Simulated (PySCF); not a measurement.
# Static response to an electric field

Species: C4H10FSe (charge +1).
Structure used (PBE0-D3(BJ)/def2-SVP), in Å, numbered top down from 1:
```
atom  x, y, z in Å
C1    -1.0770    1.5192    0.0182
Se2   -0.4450   -0.1695   -0.6668
C3    -1.7563   -1.3528    0.1105
C4     1.0362   -0.5102    0.5632
C5     2.2815    0.2104    0.0970
F6     1.9831    1.5333   -0.1066
H7    -1.9804    1.7828   -0.5482
H8    -1.2913    1.4255    1.0907
H9    -0.2754    2.2452   -0.1655
H10   -1.4552   -2.3825   -0.1248
H11   -2.7201   -1.1316   -0.3681
H12   -1.8096   -1.1915    1.1951
H13    1.1812   -1.6015    0.5674
H14    0.7041   -0.1837    1.5603
H15    2.6682   -0.2134   -0.8438
H16    3.0611    0.1235    0.8714
```

Level: CAM-B3LYP/def2-SVPD (PySCF), static field, nuclei fixed, core orbitals frozen in the response. The polarisability tensor in these axes (au):

```
x   81.52  1.78  2.40
y    1.78 73.28 -1.03
z    2.40 -1.03 59.56
```

**Question.** What are the eigenvalues, a third of the trace, and Δα (Δα² = ½Σ(αi − αj)² over the three pairs)?

**Answer.** Principal values 59.19, 73.07 and 82.09 au; mean 71.45 au = 10.59 Å³ = 11.78 × 10⁻⁴⁰ C²·m²/J; Δα = 19.98 au (28 % of the mean).

**Question.** Give the principal axes and the span of the nuclei along them.

**Answer.** Largest value along (0.98, 0.19, 0.10), where the nuclei span 6.01 Å; middle along (-0.18, 0.98, -0.11), 4.33 Å; least along (-0.11, 0.09, 0.99), 2.60 Å. The response follows the extents in order.

**Question.** What are the principal values of the traceless quadrupole moment, Θ = ½Σq(3rr − r²1), about the centre of nuclear charge?

**Answer.** -8.03, -3.22, 11.25 D·Å. The values depend on the origin, since the species is charged. The electronic extent ⟨r²⟩ about the same centre is 920 bohr², a root-mean-square distance of 1.84 Å for the 76 electrons.

**Question.** In TDDFT the mean static polarisability is Σ f/ω² over all singlet excitations (ω in hartree). How much of it do the 10 lowest give? Their energies (eV) and oscillator strengths: 7.63, 0.0938; 7.69, 0.0629; 8.54, 0.0585; 8.57, 0.0236; 8.67, 0.0066; 8.78, 0.0186; 9.11, 0.0048; 9.27, 0.0410; 9.40, 0.0887; 9.54, 0.0386.

**Answer.** They add up to 4.51 au, 6.3 % of the 71.45 au; the largest single term is 1.19 au, from the state at 7.63 eV. Terms in order: 1.19, 0.79, 0.59, 0.24, 0.06, 0.18, 0.04, 0.35, 0.74, 0.31 au. Higher excitations give the rest. The strengths listed sum to 0.437.

One conformer (not necessarily the lowest) at the PBE0-D3(BJ)/def2-SVP geometry, without solvent, vibrations or thermal averaging. The calculation is non-relativistic, for selenium too.

The TDDFT CAM-B3LYP/def2-SVPD run behind this (16 atoms in its input) took 7.1 min (wall time) on one thread (processor not recorded).
